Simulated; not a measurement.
Reactions of C₂H₃BO (`BC=C=O`).

Computed with an electronic-structure code on PBE0-D4/def2-TZVP structures; ΔE is electronic, products minus reactants. CCSD(T)/CBS is the MP2 limit (def2-TZVPP, def2-QZVPP) plus CCSD(T) − MP2 in def2-TZVPP, frozen cores. This one scheme is used for every species, atoms too. DFT in def2-TZVPP. No spin–orbit coupling; open shells (•) take unrestricted orbitals. Spin–orbit coupling would lower the free atoms: a little for B, C, O. Bonds to Ge are less sure, by a few kJ/mol each and by 10 to 20 or more in all where they break to atoms, as the def2 sets lack core-valence functions. Scalar relativity is left out up to krypton. Each species was taken in one conformer, which may not be the lowest.

```tsv
reaction	LDA (SPW92) (kcal/mol)	ωB97M-V (kcal/mol)	B97M-V (kcal/mol)	B2PLYP (kcal/mol)	CCSD(T)/CBS(def2) (kcal/mol)
`BC=C=O` → `C#CBO`	-8.0	-12.6	-8.3	-13.0	-17.1
`BC=C=O` + H₂ → `C=C=O` + BH₃	22.7	17.5	19.2	17.3	17.5
`BC=C=O` → B• + 2 C• + 3 H• + O•	841.2	728.4	731.5	722.8	719.4
`BC=C=O` + H₂S → `O=C=CS` + BH₃	38.8	35.3	37.7	35.5	35.2
`BC=C=O` + `N[SiH2][SiH3]` → `BN[SiH2][SiH3]` + `C=C=O`	-12.9	-13.1	-11.2	-12.8	-13.0
`BC=C=O` + `CC=N` → `BN=CC` + `C=C=O`	-14.4	-8.7	-8.7	-9.2	-7.7
`BC=C=O` + `O=[C](O)[GeH3]` → `BO[C](=O)[GeH3]` + `C=C=O`	-1.8	-4.8	-2.8	-4.8	-5.2
`BC=C=O` + CH₃SH → `BSC` + `C=C=O`	-6.5	-4.9	-4.9	-4.7	-5.1
`BC=C=O` + `C=CN[SiH3]` → `BN([SiH3])C=C` + `C=C=O`	-11.7	-11.6	-9.1	-10.4	-12.2
`BC=C=O` → `B1C=CO1`	5.7	8.9	11.4	12.6	7.3
```

Largest T1 diagnostic: 0.017, for `BC=C=O`.

Wall-clock times of runs on species here (2 to 13 atoms): PBE0-D4/def2-TZVPP single point (18 runs), 0.05 to 7.5 s each on 2 to 4 threads, plus one NVIDIA H100 GPU for one of the runs; PBE0-D4/def2-TZVP vibrational analysis (17 runs), 0.15 s to 2.5 min each on 2 to 4 threads, plus one NVIDIA H100 GPU for 2 of the runs. They ran on various AMD EPYC, Arm Neoverse and Intel Xeon processors (where recorded). Some hosts and some GPUs were shared, and the program was a development build.
